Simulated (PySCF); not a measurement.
Here is a job for PySCF.
```python
from pyscf import gto, scf, dft

mol = gto.Mole()
mol.atom = '''
    Si    1.62280007    0.32618067   -0.17623239
    C     0.09040904   -0.65242915   -0.48398926
    Si   -1.58603778   -0.01079741    0.38995430
    H     2.51182402    0.05970320    0.94661269
    H     2.00416292    1.46640307   -0.99879399
    H    -0.13260622   -0.69193655   -1.55384696
    H     0.22063429   -1.68534582   -0.14905943
    H    -2.60247708   -0.97497741   -0.00818832
    H    -1.78291980    1.33434507   -0.14118041
    H    -1.27574459   -0.00898211    1.81628538
'''
mol.basis = 'cc-pvtz'
mol.charge = 1
mol.verbose = 4
mol.build()

mf = dft.RKS(mol)
mf.xc = 'camb3lyp'
mf = mf.density_fit(auxbasis='def2-universal-jkfit')
mf.kernel()
```

### Question
Predict the HOMO-LUMO gap from DF-CAMB3LYP/cc-pVTZ in PySCF.

### Answer
8.09 eV

### Question
Estimate the total energy that DF-CAMB3LYP/cc-pVTZ returns for this input.

### Answer
-621.001099 Ha

### Question
Predict the Mulliken (on the basis functions themselves) charges in atom order from DF-CAMB3LYP/cc-pVTZ.

### Answer
Si1 0.55, C2 -0.46, Si3 0.19, H4 0.11, H5 0.11, H6 0.18, H7 0.18, H8 0.06, H9 0.04, H10 0.04

### Question
Predict the number of basis functions from DF-CAMB3LYP/cc-pVTZ.

### Answer
196

### Question
Predict the HOMO energy from DF-CAMB3LYP/cc-pVTZ.

### Answer
-15.65 eV
